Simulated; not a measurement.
cis-PdI2(PEt3)2 (C12H30I2P2Pd). Charge 0, multiplicity 1. Geometry PBE-D4/def2-SVP, basis def2-TZVP.

```
run  HOMO (eV)  LUMO (eV)
  A      -4.70      -2.85
  B      -5.48      -2.19
  C      -4.51      -2.87
  D      -4.74      -2.76
```

In the def2 sets I, Pd take a core potential; there is no spin–orbit coupling. Single mean-field runs in def2-TZVP are fitted with def2-universal-jkfit. Another isomer (singlet) lies 0.56 eV lower at PBE0-D4/def2-TZVP; other spin states weren't run for this one.

**Question.** The runs used B97M-V, PBE, PBE0, r2SCAN. Estimate which is which.

**Answer.** A r2SCAN (0 % exact exchange); B PBE0 (25 % exact exchange); C PBE (0 % exact exchange); D B97M-V (0 % exact exchange). Exact exchange lowers occupied and raises empty levels; among semilocal functionals meta-GGAs tend to open the gap a little, and such runs are hard to tell apart. The gap grows from 1.64 eV (PBE) to 3.30 eV (PBE0).

Time and hardware: 4 timed runs behind this (inputs of 47 atoms) took 8 to 15 s of wall time each, on one NVIDIA H100 GPU, with 4 threads of AMD EPYC 7R13. The hosts and some GPUs were shared, and the program was a development build.
